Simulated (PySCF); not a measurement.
A side-by-side comparison of computed properties.

First species: C3H10N2Si3.
Structure used (GFN2-xTB), in Å, numbered top down from 1:
```
atom  x, y, z in Å
C1    -0.790    2.670    1.429
C2    -1.039    1.829    0.607
Si3   -1.413    0.532   -0.664
N4    -0.525   -0.921   -0.266
Si5   -1.250   -2.501   -0.264
Si6    1.202   -0.873   -0.053
N7     1.678    0.710   -0.543
C8     2.311    1.610    0.038
H9    -0.576    3.408    2.149
H10   -1.042    1.033   -1.990
H11   -2.839    0.204   -0.576
H12   -0.606   -3.298    0.780
H13   -2.674   -2.336    0.013
H14   -1.046   -3.146   -1.566
H15    1.888   -1.738   -1.013
H16    1.500   -1.261    1.331
H17    2.714    1.535    1.053
H18    2.496    2.550   -0.476
```

Second species: C5H9FO2Si.
Numbering: `[CH3:1][SiH2:2][CH2:3][C:4]([F:5])([CH:6]=[O:7])[CH:8]=[O:9]` (hydrogens: H10, H11, H12 on C1; H13, H14 on Si2; H15, H16 on C3; H17 on C6; H18 on C8)

Structure used (GFN2-xTB), in Å, numbered top down from 1:
```xyz
18
C5H9FO2Si angstrom
C      2.2667    0.3212    1.0776
Si     1.6043   -0.5081   -0.4868
C     -0.2397   -0.9959   -0.2575
C     -1.1469    0.1804    0.1098
F     -0.8021    0.6681    1.3556
C     -1.0426    1.2856   -0.9261
O     -0.7094    2.4082   -0.7013
C     -2.5918   -0.2814    0.1724
O     -3.2001   -0.7225   -0.7581
H      3.3354    0.4991    1.0008
H      1.7825    1.2790    1.2491
H      2.0945   -0.2924    1.9585
H      2.2909   -1.7731   -0.7707
H      1.6765    0.3808   -1.6517
H     -0.3383   -1.7416    0.5329
H     -0.6332   -1.4425   -1.1692
H     -1.3298    0.9247   -1.9301
H     -3.0257   -0.1831    1.1831
```

Levels: PBE0/pcSseg-1 for dipole moment, HOMO energy, LUMO energy and HOMO–LUMO gap; GFN2-xTB for rotational constant A and rotational constant C. Geometries: GFN2-xTB. Each species is one conformer at its optimised geometry, gas phase, non-relativistic unless stated; the electronic structure was computed with PySCF and density fitting.

The conformers computed, where there is a choice (atom-mapped SMILES and torsion angles):
- `[CH:1]#[C:2][SiH2:3][N:4]([SiH3:5])[SiH2:6][N:7]=[CH2:8]`: C2–Si3–N4–Si5 133°, Si3–N4–Si6–N7 -8°, N4–Si6–N7–C8 124°
- `[CH3:1][SiH2:2][CH2:3][C:4]([F:5])([CH:6]=[O:7])[CH:8]=[O:9]`: C1–Si2–C3–C4 57°, Si2–C3–C4–F5 -65°, C3–C4–C6–O7 -121°, C3–C4–C8–O9 -62°

Question: Which of the two has the higher HOMO–LUMO gap, and by how much?

Answer: The first: 5.93 eV against 5.79 eV, a difference of 0.14 eV.

Question: Which of the two has the higher dipole moment, and by how much?

Answer: The second: 2.28 D against 1.89 D, a difference of 0.39 D.

Question: Which of the two has the higher rotational constant A, and by how much?

Answer: The second: 2.005 GHz against 1.558 GHz, a difference of 0.447 GHz.

Question: Which of the two has the higher LUMO energy, and by how much?

Answer: The first: -1.19 eV against -1.92 eV, a difference of 0.73 eV.

Question: Which of the two has the higher rotational constant C, and by how much?

Answer: The second: 0.837 GHz against 0.674 GHz, a difference of 0.163 GHz.

Question: Which has the higher HOMO energy?

Answer: The first: -7.12 eV against -7.71 eV, a difference of 0.59 eV.

On the first: The dipole matches unit charges of opposite sign 0.39 Å apart (1 e·Å = 4.8032 D).

On the second: The dipole equals about 7.6 × 10⁻³⁰ C·m (1 D = 3.33564 × 10⁻³⁰ C·m).

Run times: of two timed runs behind this (PBE0/pcSseg-1 NMR shielding; inputs of 18 atoms), the shorter took 70 s of wall time and the longer 88 s, on one thread of Arm Neoverse N1. The hosts were shared with other jobs, which can slow a run.
